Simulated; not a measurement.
A nudged elastic band was laid between two geometries of CH₃FSSn (7 atoms, charge 0, multiplicity 1).

Theory: RKS PBE/def2-SVP.

- movable images: 7
- climbing image: yes
- spring: 5.0 eV/Å²
- optimiser: quadratic models (default)
- start path: through a guess of the saddle point
- force threshold: 0.2 eV/Å
- iteration limit: 57
- end points: relaxed

Image 0:

```xyz
7
Properties=species:S:1:pos:R:3
C -0.822 -0.057 0.399
S -0.213 -1.294 -0.815
Sn 2.033 -0.428 -1.378
F 1.920 1.162 -0.171
H -0.057 0.727 0.567
H -1.751 0.398 0.004
H -1.049 -0.577 1.349
```

Image 8:

```xyz
7
Properties=species:S:1:pos:R:3
C -1.093 -0.090 0.517
S 0.099 -0.845 -0.664
Sn 1.944 0.787 -0.449
F 3.169 -0.093 -1.734
H -0.708 0.840 0.987
H -2.030 0.152 -0.021
H -1.319 -0.819 1.319
```

Task: Which bonds break or form, and what moves?

Result: No bond is made or broken. The dihedral C1–S2–Sn3–F4 goes from 0 to 180°.

Task: What energy profile does the band end with?

Result: The forces met the threshold. The highest image is number 3 of 0 to 8, 0.52 eV above the first end and 0.37 eV above the last; the last end lies 0.15 eV above the first. The threshold of 0.2 eV/Å is loose, so the images may lie well off the minimum-energy path. The order of the stationary point at the top wasn't checked.

| image | path coordinate (Å) | energy (eV) | dihedral C1–S2–Sn3–F4 (°) |
| --- | --- | --- | --- |
| 0 | 0.00 | 0.00 | 0 |
| 1 | 0.79 | 0.06 | 11 |
| 2 | 1.57 | 0.31 | 45 |
| 3 | 2.36 | 0.52 | 90 |
| 4 | 3.09 | 0.39 | 124 |
| 5 | 3.82 | 0.22 | 156 |
| 6 | 4.55 | 0.18 | -180 |
| 7 | 5.28 | 0.17 | -179 |
| 8 | 6.01 | 0.15 | 180 |

Task: What is the geometry of the highest image?

Result: 
```xyz
7
Properties=species:S:1:pos:R:3:forces:R:3
C -0.902 -0.111 0.531 0.01 -0.03 0.00
S 0.244 -1.373 -0.184 0.01 -0.01 0.01
Sn 1.355 0.179 -1.804 0.01 0.01 0.01
F 2.844 0.855 -0.673 -0.01 -0.01 -0.01
H -0.388 0.529 1.274 0.00 0.01 0.00
H -1.388 0.526 -0.236 0.00 0.02 0.00
H -1.704 -0.674 1.047 -0.01 0.01 -0.01
```

Time of the run: 4 min on 1 thread of Intel(R) Xeon(R) Platinum 8259CL CPU @ 2.50GHz (Skylake/Cascade Lake) (shared host), peak memory 0.14 GiB.
